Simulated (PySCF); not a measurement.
Al(H)(OH)2(OH2) (AlH5O3), SMILES O.[OH][AlH][OH] (of its parts, which are bonded in the computed structure), neutral, multiplicity 1.

The structure is a stationary point at B3LYP-D3(BJ)/def2-SVP. Other conformers were not sampled.

Method: PBE/def2-TZVP run with PySCF.

Isolated molecule, no solvent.

Computed frontier levels, gap, dipole moment and polarisability:
```json
{
 "highest_occupied_level": "-6.44 eV",
 "lowest_empty_level": "-0.62 eV",
 "orbital_gap": "5.82 eV",
 "dipole_moment": "1.28 D",
 "quadrupole, principal values (traceless, Buckingham form, about the centre of nuclear charge)": "-10.43, 2.83, 7.60 D·Å",
 "mean_static_polarisability": "41.2 bohr³ (6.11 Å³)",
 "polarisability_principal_values": "38.2, 42.5, 42.9 bohr³"
}
```
